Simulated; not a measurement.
Ideal-gas functions of `C[CH2][GaH]` radical at 600 K and 1 bar, from a frequency run at PBE0-D4/def2-TZVP.

Molar mass 99.79 g/mol, point group Cs (symmetry number 1), electronic degeneracy 2, moments of inertia 16.474, 145.587, 155.866 u Å². Harmonic wavenumbers (cm⁻¹, unscaled): 135, 203, 207, 470, 544, 551, 907, 961, 1056, 1188, 1245, 1407, 1430, 1488, 1496, 1795, 3020, 3037, 3063, 3099, 3116.

Use S(trans) = R[1.5 ln M + 2.5 ln T − 1.1517]; rotational temperatures θ = 24.2544 K / I; S(rot) = R[ln(√π/σ · √(T³/θAθBθC)) + 1.5]; for each mode x = 1.438777 ν̃/T, S = R[x/(eˣ − 1) − ln(1 − e⁻ˣ)] and H = RT x/(eˣ − 1); 1 cm⁻¹ = 0.0119627 kJ/mol; R = 8.31446 J/(mol·K).

**Question.** By hand: the entropy, in J/(mol·K).

**Answer.** Translation 180.8. Rotation: θ = 1.4723, 0.1666, 0.1556 K, giving 110.6. Vibration, mode by mode: 17.73, 14.38, 14.22, 7.75, 6.67, 6.58, 3.32, 3.00, 2.51, 1.95, 1.75, 1.28, 1.23, 1.10, 1.08, 0.60, 0.05, 0.05, 0.04, 0.04, 0.04, in all 85.4. Electronic 5.8. Sum 382.6 J/(mol·K).

**Question.** By hand: H − E and G − E in kJ/mol, counted from the electronic energy.

**Answer.** Zero-point energy ½ × 30418 × 0.0119627 = 181.9; thermal vibration 27.5; translation, rotation and pV give 4 RT = 20.0. H − E = 229.4 kJ/mol, and G − E = 229.4 − 600 × 382.6/1000 = -0.2 kJ/mol.

Vibration gives 22 % of the entropy, 17.7 J/(mol·K) of it from the mode under 150 cm⁻¹: soft modes count most, and the harmonic formula is weakest for them.

Wall-clock times of runs on this molecule (9 atoms): PBE0-D4/def2-TZVP relaxation, 9.5 s; PBE0-D4/def2-TZVP vibrational analysis, 48 s. They ran on 4 threads of Intel Xeon Platinum 8581C. The hosts were shared, so the times are rough. The program was a development build.
